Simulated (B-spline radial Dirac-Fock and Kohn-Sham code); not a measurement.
What relativity does to the binding energies of No⁵⁶⁺

System: the No⁵⁶⁺ ion, configuration 1s2 2s2 2p6 3s2 3p6 3d10 4s2 4p6 4d10.

Both columns are ΔSCF binding energies of the configuration average from a radial finite-basis atomic code: non-relativistic Hartree-Fock with a point nucleus, and Dirac-Fock with a finite nucleus and the Coulomb interaction alone, averaged over the two j levels with weights 2j+1.

```
shell  Hartree-Fock (eV)  Dirac-Fock (eV)  shift (eV)  shift (%)
   1s           128074.6         153258.7   +25184.17     +19.66
   2s            25254.4          32378.3    +7123.87     +28.21
   2p            24576.9          27084.5    +2507.62     +10.20
   3s             8721.3          10652.0    +1930.67     +22.14
   3p             8392.9           9163.6     +770.68      +9.18
   3d             7792.9           7798.0       +5.09      +0.07
   4s             4086.3           4745.7     +659.42     +16.14
   4p             3928.1           4205.3     +277.21      +7.06
   4d             3640.2           3667.2      +26.99      +0.74
```

Relativity binds 1s, 2s, 2p, 3s, 3p, 3d, 4s, 4p, 4d more strongly, among those listed most of all 2s in relative terms.

Values without a named source are computed, but for edge energies of neutral atoms, which are taken from tables.
